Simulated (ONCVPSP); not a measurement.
Pseudopotential generation for zinc: ONCV, PBEsol, scalar-relativistic.

ONCVPSP 4.0.1 was run on this input:

```
# ATOM AND REFERENCE CONFIGURATION
# atsym  z   nc   nv     iexc    psfile
  Zn 30.00    3    5  -116133      upf
#
#   n    l    f
    1    0    2.00
    2    0    2.00
    2    1    6.00
    3    0    2.00
    3    1    6.00
    3    2   10.00
    4    0    1.50
    4    1    0.50
#
# PSEUDOPOTENTIAL AND OPTIMIZATION
# lmax
    2
#
#   l,   rc,      ep,       ncon, nbas, qcut
    0    0.90    0.00    3    8   16.40
    1    1.30    0.00    4    7   12.40
    2    0.85    0.00    4    8   20.90
#
# LOCAL POTENTIAL
# lloc, lpopt,  rc(5),   dvloc0
    2    5    0.85    0.00
#
# VANDERBILT-KLEINMAN-BYLANDER PROJECTORs
# l, nproj, debl
    0    2    3.80
    1    2    2.70
    2    0    1.30
#
# MODEL CORE CHARGE
# icmod, fcfact, rcfact
    1    0.25    0.00
#
# LOG DERIVATIVE ANALYSIS
# epsh1, epsh2, depsh
   -6.00    5.00    0.04
#
# OUTPUT GRID
# rlmax, drl
    6.00    0.01
#
# TEST CONFIGURATIONS
# ncnf
    4
# nvcnf
#   n    l    f
    5
    3    0    2.00
    3    1    6.00
    3    2   10.00
    4    0    2.00
    4    1    0.00
#
    5
    3    0    2.00
    3    1    6.00
    3    2   10.00
    4    0    1.00
    4    1    0.00
#
    5
    3    0    2.00
    3    1    6.00
    3    2   10.00
    4    0    0.00
    4    1    0.00
#
    5
    3    0    2.00
    3    1    6.00
    3    2    9.00
    4    0    2.00
    4    1    0.00
#
```

Command:

```bash
oncvpsp.x < Zn.dat > Zn.out
```

Output (shortened: citation, most of the input echo, consistency checks and plot data are left out):

```
ONCVPSP  (Optimized Norm-Conservinng Vanderbilt PSeudopotential)
scalar-relativistic version 4.0.1

#   n    l    f        energy (Ha)
    1    0    2.00    -3.4979573E+02
    2    0    2.00    -4.2570487E+01
    2    1    6.00    -3.6918108E+01
    3    0    2.00    -4.7813082E+00
    3    1    6.00    -3.1032033E+00
    3    2   10.00    -4.1641482E-01
    4    0    1.50    -2.4857567E-01
    4    1    0.50    -5.9941472E-02

Reference configufation results
  iterations    38
  all-electron total energy (Ha)   -1.79450849D+03

Begin loop to  construct optimized pseudo wave functions
and semi-local pseudopoentials for all angular momenta

Calculating optimized projector #   1

 for l=   0

    Fraction of norm inside rc  0.820859
    Optimizing pswf for qcut=  16.39 a_B^-1,  ecut= 134.26 Ha
    Residual kinetic energy error=  5.31D-08 Ha

    Energy error per electron        Cutoff
         Ha          eV             Ha
         0.01000     0.27211       67.27
         0.00100     0.02721       84.94
         0.00010     0.00272       99.07
         0.00001     0.00027      111.60

Calculating optimized projector #   2

 for l=   0

    Fraction of norm inside rc  0.026771
    Optimizing pswf for qcut=  16.39 a_B^-1,  ecut= 134.26 Ha
    Residual kinetic energy error=  5.35D-09 Ha

    Energy error per electron        Cutoff
         Ha          eV             Ha
         0.01000     0.27211       45.36
         0.00100     0.02721       68.04
         0.00010     0.00272       86.26
         0.00001     0.00027      100.95

Calculating optimized projector #   1

 for l=   1

    Fraction of norm inside rc  0.958859
    Optimizing pswf for qcut=  12.40 a_B^-1,  ecut=  76.86 Ha
    Residual kinetic energy error=  2.21D-08 Ha

    Energy error per electron        Cutoff
         Ha          eV             Ha
         0.01000     0.27211       38.18
         0.00100     0.02721       47.78
         0.00010     0.00272       56.00
         0.00001     0.00027       63.03

Calculating optimized projector #   2

 for l=   1

    Fraction of norm inside rc  0.016935
    Optimizing pswf for qcut=  12.40 a_B^-1,  ecut=  76.86 Ha
    Residual kinetic energy error=  1.52D-09 Ha

    Energy error per electron        Cutoff
         Ha          eV             Ha
         0.01000     0.27211       21.71
         0.00100     0.02721       33.74
         0.00010     0.00272       44.66
         0.00001     0.00027       53.96

Calculating optimized projector #   1

 for l=   2

    Fraction of norm inside rc  0.568046
    Optimizing pswf for qcut=  20.92 a_B^-1,  ecut= 218.79 Ha
    Residual kinetic energy error=  4.04D-07 Ha

    Energy error per electron        Cutoff
         Ha          eV             Ha
         0.01000     0.27211      122.88
         0.00100     0.02721      148.73
         0.00010     0.00272      170.59
         0.00001     0.00027      187.94

Construct Vanderbilt / Kleinmman-Bylander projectors

B matrix Hermiticity error, ll=   0
   1   2    6.0542E-04

  Orthonormal projector coefficients -2.5310E+04  2.0606E+01

B matrix Hermiticity error, ll=   1
   1   2    2.0530E-04

  Orthonormal projector coefficients  1.9230E+01 -1.4088E+01

Model core correction analysis
  based on d2Exc/dn_idn_j

d2excae - all-electron derivatives

   -4.315715D-02   -4.022741D-02   -2.969995D-02   -1.457625D-03
   -5.212454D-04
   -4.025638D-02   -3.875751D-02   -2.901599D-02   -1.402884D-03
   -4.968838D-04
   -2.988513D-02   -2.921009D-02   -2.534418D-02   -1.237067D-03
   -3.685418D-04
   -1.728960D-03   -1.761420D-03   -1.711364D-03   -2.252465D-04
   -3.783611D-05
   -5.883503D-04   -5.872929D-04   -4.970037D-04   -5.423124D-05
   -1.236768D-05

d2excps - pseudofunction derivatives with no core correction

   -4.422280D-02   -4.183568D-02   -3.346115D-02   -1.536896D-03
   -5.653329D-04
   -4.186459D-02   -4.000409D-02   -3.240610D-02   -1.502630D-03
   -5.294671D-04
   -3.364623D-02   -3.260009D-02   -2.757193D-02   -1.444942D-03
   -4.432131D-04
   -1.808138D-03   -1.860969D-03   -1.919311D-03   -2.303056D-04
   -4.053007D-05
   -6.324226D-04   -6.198372D-04   -5.717078D-04   -5.692245D-05
   -1.325812D-05

rms 2nd derivative error    1.602982E-03

Polynomial model core charge

d2excps - pseudofunction derivatives with core correction

   -4.288057D-02   -4.025193D-02   -3.194984D-02   -1.442216D-03
   -5.236251D-04
   -4.028085D-02   -3.814876D-02   -3.070773D-02   -1.393521D-03
   -4.811681D-04
   -3.213495D-02   -3.090172D-02   -2.598992D-02   -1.344925D-03
   -4.002663D-04
   -1.713458D-03   -1.751858D-03   -1.819291D-03   -2.240104D-04
   -3.775705D-05
   -5.907145D-04   -5.715371D-04   -5.287597D-04   -5.414941D-05
   -1.202689D-05

rms 2nd derivative error    8.182658E-04

Pseudoatom total energy -226.213130

Diagnostic tests using Vanderbilt-Kleinman-Bylander pseudopotentials
  1 or more projectors used as specified by nproj input data

   l    rcore       rmatch      e in        delta e   norm test  slope test

   0   0.9023388   0.9297357  -4.7813082  -0.0000265   1.0002266   1.0002486
   0   0.9023388   0.9297357  -0.2485757   0.0000140   1.0001296   1.0001112

   1   1.3075082   1.3472070  -3.1032033  -0.0000901   1.0003466   1.0003226
   1   1.3075082   1.3472070  -0.0599415   0.0000008   0.9999990   1.0000396

   2   0.8550427   0.8810036  -0.4164148   0.0000030   1.0000039   1.0000067

 Testing for bound ghosts
   n   l    E NL Schr. Eq   E Basis Diag.   E Cutoff

       0                   -25306.328411    322.84  WARNING - GHOST(-)
   1   0       -4.781335       -4.781208    322.84
   2   0       -0.248562        0.321051    322.84

   2   1       -3.103293       -3.103167    131.19
   3   1       -0.059941        0.172896    131.19

 Testing for highly-localized positive-energy ghosts
       l    <radius>/rc     E Basis Diag.   E Cutoff

       1        0.897160       13.415905    131.19  WARNING - GHOST(+)

Test configuration 0

   n   l     f        eae           eps        diff
   1   0  2.0000 -349.79572773
   2   0  2.0000  -42.57048687
   2   1  6.0000  -36.91810752
   3   0  2.0000   -4.78130820   -4.78133472   -2.65D-05
   3   1  6.0000   -3.10320334   -3.10329343   -9.01D-05
   3   2 10.0000   -0.41641482   -0.41641181    3.01D-06
   4   0  1.5000   -0.24857567   -0.24856168    1.40D-05
   4   1  0.5000   -0.05994147   -0.05994067    8.01D-07

    Total energies and differences
      AE_ref= -1.79450849D+03  AE_tst= -1.79450849D+03  dif=  0.00D+00
      PS_ref= -2.26213130D+02  PS_tst= -2.26213130D+02  dif= -1.71D-13
      PSP excitation error=  1.71D-13

Test configuration 1

   n   l     f        eae           eps        diff
   1   0  2.0000 -349.75222059
   2   0  2.0000  -42.52918286
   2   1  6.0000  -36.87665973
   3   0  2.0000   -4.73783554   -4.73791300   -7.75D-05
   3   1  6.0000   -3.05960177   -3.05974553   -1.44D-04
   3   2 10.0000   -0.37369768   -0.37368928    8.41D-06
   4   0  2.0000   -0.22043144   -0.22042227    9.18D-06

    Total energies and differences
      AE_ref= -1.79450849D+03  AE_tst= -1.79460084D+03  dif= -9.23D-02
      PS_ref= -2.26213130D+02  PS_tst= -2.26305479D+02  dif= -9.23D-02
      PSP excitation error=  3.78D-06

Test configuration 2

   n   l     f        eae           eps        diff
   1   0  2.0000 -350.10909878
   2   0  2.0000  -42.87852933
   2   1  6.0000  -37.22663779
   3   0  2.0000   -5.09328912   -5.09317211    1.17D-04
   3   1  6.0000   -3.41559161   -3.41552580    6.58D-05
   3   2 10.0000   -0.72736627   -0.72737315   -6.88D-06
   4   0  1.0000   -0.51395943   -0.51392730    3.21D-05

    Total energies and differences
      AE_ref= -1.79450849D+03  AE_tst= -1.79423701D+03  dif=  2.71D-01
      PS_ref= -2.26213130D+02  PS_tst= -2.25941633D+02  dif=  2.71D-01
      PSP excitation error= -1.49D-05

Test configuration 3

psatom: WARNING lschvkbb convergence error n,l,iter=   3   1   4
ea(ii),et,emin,emax -6.468721E-02 -7.115593E-02 -7.115593E-02 -7.115593E-02
run_config: WARNING for fully non-local PS atom, stg. 1
 WARNING no output for configuration 4

Test configuration 4

   n   l     f        eae           eps        diff
   1   0  2.0000 -350.39157452
   2   0  2.0000  -43.19200302
   2   1  6.0000  -37.53721182
   3   0  2.0000   -5.36751802   -5.36869666   -1.18D-03
   3   1  6.0000   -3.68303643   -3.68424995   -1.21D-03
   3   2  9.0000   -0.96829851   -0.96849338   -1.95D-04
   4   0  2.0000   -0.58517204   -0.58520649   -3.45D-05

    Total energies and differences
      AE_ref= -1.79450849D+03  AE_tst= -1.79394179D+03  dif=  5.67D-01
      PS_ref= -2.26213130D+02  PS_tst= -2.25646271D+02  dif=  5.67D-01
      PSP excitation error= -1.56D-04
```

Note: ghosts flagged at negative energy: s at -688620.3 eV; GHOST(+) flagged for p at 365.1 eV. A true bound ghost makes a file unfit for plane-wave use.

The run took about 4.2 s on one core of a shared server CPU.
